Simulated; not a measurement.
Reactions of C3H9NOSi, SMILES `C=C[Si](C)(N)O`.

Isolated molecules relaxed with PBE0-D4/def2-TZVP; ΔE leaves out vibrations. CBS: MP2 limit from def2 TZ/QZ plus the TZ coupled-cluster correction, frozen cores. This one scheme is used for every species. DFT in def2-TZVPP. B3LYP here is the variant with VWN-RPA as its local correlation; programs differ in this. For Ge outer-core shells are correlated without core-valence functions, which leaves a few kJ/mol of doubt a bond. Scalar relativity is left out up to krypton. One conformer a species, not always the lowest.

```
                                                                                       reaction  B3LYP-D4 (eV)
                                `C=C[Si](C)(N)O` + `CCS[SiH3]` → `C[Si](C)(N)O` + `C=CCS[SiH3]`          -0.18
                                                             `C=C[Si](C)(N)O` → `C=C[SiH](N)OC`           0.96
                                          `C=C[Si](C)(N)O` + SiH₄ → `C=C[Si](N)(O)[SiH3]` + CH₄          -0.01
                                           `C=C[Si](C)(N)O` + `BNC` → `BN(C)C=C` + `C[SiH](N)O`           0.33
                                               `C=C[Si](C)(N)O` + HCl → `C=C[Si](N)(O)Cl` + CH₄          -1.24
                                             `C=C[Si](C)(N)O` + BH₃ → `B[Si](C)(N)O` + ethylene           0.30
                                            `C=C[Si](C)(N)O` + HCl → `C[Si](N)(O)Cl` + ethylene          -1.20
`C=C[Si](C)(N)O` + `[NH2][Ge]([Cl])([Cl])[Cl]` → `C=C[Si](N)(N)O` + `[CH3][Ge]([Cl])([Cl])[Cl]`          -0.63
                `C=C[Si](C)(N)O` + `B[Si](F)(F)[SiH3]` → `C=C[Si](N)(O)F` + `B[Si](C)(F)[SiH3]`          -0.28
                                                `C=C[Si](C)(N)O` + H₂ → `C[SiH](N)O` + ethylene          -0.14
```

Problem. Give the CCSD(T)/CBS values in the same order. (Best estimate.)

Solution. The calculation gave: -0.16, 1.05, 0.05, 0.35, -1.20, 0.32, -1.18, -0.64, -0.28, -0.13 eV.

Largest T1 diagnostic: 0.013, for `BN(C)C=C`.

Wall times of runs on species here (2 to 15 atoms): PBE0-D4/def2-TZVPP single point (24 runs), 0.05 to 21 s each on 2 to 4 threads, plus one NVIDIA H100 GPU for 6 of the runs; PBE0-D4/def2-TZVP vibrational analysis (17 runs), 0.15 s to 6.6 min each on 2 to 4 threads. They ran on various AMD EPYC, Arm Neoverse and Intel Xeon processors (where recorded). Some hosts and some GPUs were shared, so the times are rough. The program was a development build.
